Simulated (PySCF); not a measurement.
Isomers of C4H7FOSi.

All values: PBE0/pcSseg-1 (PySCF) at GFN2-xTB geometries, gas phase, one conformer each.

Question: Rank by the highest IAO charge on any atom, lowest value first.
A. `[O:1]=[C:2](/[CH:3]=[CH:4]/[F:5])[CH2:6][SiH3:7]` with O1–C2–C3–C4 0°, O1–C2–C6–Si7 0°
B. `[O:1]=[C:2]=[C:3]([F:4])[CH2:5][CH2:6][SiH3:7]` with C2–C3–C5–C6 103°, C3–C5–C6–Si7 177°
C. `[CH3:1][SiH2:2]/[C:3]([F:4])=[CH:5]/[CH:6]=[O:7]` with C1–Si2–C3–F4 -62°, C3–C5–C6–O7 180°
D. `[CH2:1]=[C:2]1[CH2:3][C@H:4]1[O:5][SiH2:6][F:7]` with C3–C4–O5–Si6 147°, C4–O5–Si6–F7 64°

Answer: B (+0.600 e), A (+0.616 e), C (+0.764 e), D (+1.287 e).

Question: Rank by HOMO–LUMO gap, highest first.
A. `[O:1]=[C:2]=[C:3]([F:4])[CH2:5][CH2:6][SiH3:7]` with C2–C3–C5–C6 103°, C3–C5–C6–Si7 177°
B. `[CH3:1][SiH2:2]/[C:3]([F:4])=[CH:5]/[CH:6]=[O:7]` with C1–Si2–C3–F4 -62°, C3–C5–C6–O7 180°
C. `[O:1]=[C:2](/[CH:3]=[CH:4]/[F:5])[CH2:6][SiH3:7]` with O1–C2–C3–C4 0°, O1–C2–C6–Si7 0°
D. `[CH2:1]=[C:2]1[CH2:3][C@H:4]1[O:5][SiH2:6][F:7]` with C3–C4–O5–Si6 147°, C4–O5–Si6–F7 64°

Answer: D (7.47 eV), C (6.03 eV), B (5.44 eV), A (4.72 eV).

Question: Rank by HOMO energy, lowest first.
A. `[O:1]=[C:2]=[C:3]([F:4])[CH2:5][CH2:6][SiH3:7]` with C2–C3–C5–C6 103°, C3–C5–C6–Si7 177°
B. `[CH3:1][SiH2:2]/[C:3]([F:4])=[CH:5]/[CH:6]=[O:7]` with C1–Si2–C3–F4 -62°, C3–C5–C6–O7 180°
C. `[O:1]=[C:2](/[CH:3]=[CH:4]/[F:5])[CH2:6][SiH3:7]` with O1–C2–C3–C4 0°, O1–C2–C6–Si7 0°

Answer: C (-7.79 eV), B (-7.42 eV), A (-6.67 eV).

All values together:

| SMILES | μ (D) | HOMO (eV) | LUMO (eV) | lowest IAO charge (e) | highest IAO charge (e) | lowest Hirshfeld charge (e) | highest Hirshfeld charge (e) |
| --- | --- | --- | --- | --- | --- | --- | --- |
| O=C(/C=C/F)C[SiH3] | 1.96 | -7.79 | -1.76 | -0.596 (C) | +0.616 (Si) | -0.217 (O) | +0.302 (Si) |
| C=C1C[C@H]1O[SiH2]F | 1.81 | -7.80 | -0.33 | -0.625 (O) | +1.287 (Si) | -0.217 (F) | +0.477 (Si) |
| C[SiH2]/C(F)=C/C=O | 4.16 | -7.42 | -1.98 | -0.716 (C) | +0.764 (Si) | -0.232 (O) | +0.357 (Si) |
| O=C=C(F)CC[SiH3] | 1.53 | -6.67 | -1.95 | -0.534 (C) | +0.600 (Si) | -0.158 (C) | +0.320 (Si) |

Conformers: `[O:1]=[C:2](/[CH:3]=[CH:4]/[F:5])[CH2:6][SiH3:7]` with O1–C2–C3–C4 0°, O1–C2–C6–Si7 0°; `[CH2:1]=[C:2]1[CH2:3][C@H:4]1[O:5][SiH2:6][F:7]` with C3–C4–O5–Si6 147°, C4–O5–Si6–F7 64°; `[CH3:1][SiH2:2]/[C:3]([F:4])=[CH:5]/[CH:6]=[O:7]` with C1–Si2–C3–F4 -62°, C3–C5–C6–O7 180°; `[O:1]=[C:2]=[C:3]([F:4])[CH2:5][CH2:6][SiH3:7]` with C2–C3–C5–C6 103°, C3–C5–C6–Si7 177°.

Time and hardware: 4 timed runs behind this (PBE0/pcSseg-1 NMR shielding; inputs of 14 atoms) took 27 to 55 s of wall time each, on one thread of various Arm Neoverse and Intel Xeon processors. The hosts were shared with other jobs.
